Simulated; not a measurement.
Task: The mean radii <r> (bohr) of the occupied orbitals of an atom or ion are listed with their occupations. Calculated with a radial shooting solver on a logarithmic mesh with Libxc functionals: scalar-relativistic Kohn-Sham, LDA (Slater exchange, Perdew-Wang correlation), spin-polarised, spherical densities, point nucleus.

orbital  occ.      <r>
1s          2  0.01342
2s          2  0.05637
2p          6  0.05270
3s          2   0.1455
3p          6   0.1500
3d         10   0.1365
4s          2   0.3145
4p          6   0.3393
4d         10   0.3515
4f         14   0.3459
5s          2   0.6452
5p          6   0.7204
5d         10   0.8178

Name the element and its charge. Open shells, if any, are filled with parallel spins first.

Result: Z = 93, neptunium, charge +15: Np15+ in [Xe] 4f14 5d10. The 1s radius gives Z: for a bare nucleus <r> = (2 gamma + 1)/(2Z) with gamma = sqrt(1 - (Z/c)^2), 0.01327 bohr for Z = 93, and screening makes it slightly larger (0.01342 here). The occupations add up to 78, and the charge is Z minus that.

The run behind this took 0.3 s (wall time) on one thread of AMD EPYC 7R43. The host was shared with other jobs.
